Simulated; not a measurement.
Reaction (substitution at a C–C bond): `OCCCF` + `O[SiH2]O` → `OCO[SiH2]O` + `CCF`

Program: an electronic-structure code. Geometries: PBE0-D4/def2-TZVP. ΔE: electronic, gas phase. CBS: MP2 limit from def2 TZ/QZ plus the TZ coupled-cluster correction, frozen cores. DFT in def2-TZVPP. B3LYP here is the variant with VWN-RPA as its local correlation; programs differ in this. Each species was taken in one conformer, which may not be the lowest.

`OCCCF`:

Z-matrix (Å, degrees):
```
C
C 1 1.511
O 1 1.413 2 107.8
H 1 1.100 2 109.5 3 -120.8
H 1 1.097 2 109.6 3 121.3
C 2 1.505 1 113.0 3 178.2
H 2 1.094 1 109.4 3 -59.3
H 2 1.095 1 109.1 3 57.6
H 3 0.959 1 108.6 2 174.3
F 6 1.388 2 110.5 1 63.3
H 6 1.093 2 111.1 1 -177.5
H 6 1.095 2 111.6 1 -55.9
```

`O[SiH2]O`:

```xyz
7

O     0.641   -0.001   -1.301
Si   -0.167   -0.392    0.073
O    -0.279    0.848    1.143
H     0.243    0.648   -1.883
H    -1.578   -0.744   -0.209
H     0.609   -1.523    0.633
H     0.531    1.165    1.545
```

`OCO[SiH2]O`:

```xyz
11

O     0.911    0.691   -1.304
C     0.372   -0.596   -1.182
O    -0.741   -0.625   -0.338
Si   -0.613   -0.202    1.254
O    -0.446    1.410    1.489
H     0.273    1.239   -1.770
H     0.048   -0.988   -2.152
H     1.183   -1.216   -0.785
H     0.562   -0.933    1.803
H    -1.885   -0.586    1.891
H     0.335    1.805    1.094
```

`CCF`:

```xyz
8

C    -0.239    0.525   -0.510
C     0.180   -0.547    0.458
F     1.187   -0.074    1.285
H    -1.033    0.148   -1.160
H     0.601    0.832   -1.135
H    -0.616    1.401    0.022
H     0.570   -1.428   -0.061
H    -0.651   -0.857    1.099
```

```tsv
level	ΔE (kcal/mol)	difference from CCSD(T)/CBS
PBE-D4	1.8	-1.9
r2SCAN-D4	1.8	-1.9
PBE0-D4	2.4	-1.3
B3LYP-D4	1.3	-2.4
ωB97X-V	1.9	-1.8
PBE	2.1	-1.6
PBE0	2.7	-1.0
B3LYP	1.8	-1.9
HF/def2-TZVPP	1.5	-2.2
MP2/def2-TZVPP	3.7	0.0
CCSD/def2-TZVPP	3.0	-0.7
CCSD(T)/def2-TZVPP	2.8	-0.9
HF/def2-QZVPP	1.5	-2.2
HF/CBS(def2)	1.5	-2.2
MP2/CBS(def2)	4.7	1.0
CCSD/CBS(def2)	3.9	0.2
CCSD(T)/CBS	3.7	0
```

Largest T1 diagnostic among the species: 0.012.

In def2-TZVPP, CCSD(T) changes the Hartree–Fock value by +1.3 kcal/mol (the triples alone add −0.2 kcal/mol) and MP2 changes it by +2.3 kcal/mol.

CCSD(T)/CBS has its own doubt, a few kJ/mol and more with outer-core shells, so smaller differences from it don't rank the levels.

Wall-clock times of runs on species here (7 to 12 atoms): PBE-D4/def2-TZVPP single point (4 runs), 0.95 to 2.6 s each; B3LYP-D4/def2-TZVPP single point (4 runs), 1.3 to 4.6 s each; r2SCAN-D4/def2-TZVPP single point (4 runs), 1.9 to 5.5 s each; PBE0-D4/def2-TZVP relaxation (4 runs), 6 to 49 s each; MP2/def2-QZVPP single point (4 runs), 4.9 to 29 s each; CCSD(T)/def2-TZVPP single point (4 runs), 9.5 s to 3.7 min each. They ran on 2 to 4 threads of Arm Neoverse V1 (where recorded). Some hosts were shared with other jobs. The program was a development build.
